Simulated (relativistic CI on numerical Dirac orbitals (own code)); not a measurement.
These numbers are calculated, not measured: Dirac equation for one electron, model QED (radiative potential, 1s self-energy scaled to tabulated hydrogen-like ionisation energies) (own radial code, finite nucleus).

Configurations in the expansion: 1s, 2s, 2p, 3s, 3p, 3d, 4s, 4p, 4d, 4f, 5s, 5p, 5d, 5f, 5g, 6s, 6p, 6d. Levels of other configurations are missing.

Outline of the computed level scheme of Mc CXV. Lowest level of each configuration: 1s ²S1/2 at 0 eV; 2p ²P°1/2 at 168251 eV; 2s ²S1/2 at 168778 eV; 3p ²P°1/2 at 204434 eV; 3s ²S1/2 at 204585 eV; 3d ²D3/2 at 208806 eV; 4p ²P°1/2 at 216370 eV; 4s ²S1/2 at 216431 eV; 4d ²D3/2 at 218168 eV.

Some strong electric-dipole decays among the lowest 14 levels: 2p ²P°1/2 → 1s ²S1/2 (1.2e+17 s⁻¹); 2p ²P°3/2 → 1s ²S1/2 (8.4e+16 s⁻¹); 3p ²P°3/2 → 1s ²S1/2 (2.6e+16 s⁻¹); 3p ²P°1/2 → 1s ²S1/2 (2.1e+16 s⁻¹); 3d ²D3/2 → 2p ²P°1/2 (1.2e+16 s⁻¹); 3d ²D5/2 → 2p ²P°3/2 (1.1e+16 s⁻¹); 4p ²P°3/2 → 1s ²S1/2 (1.1e+16 s⁻¹); 3p ²P°1/2 → 2s ²S1/2 (7.8e+15 s⁻¹).

Cost: a run of the calculation behind this took 1.7 s of wall time on one thread (processor not recorded).
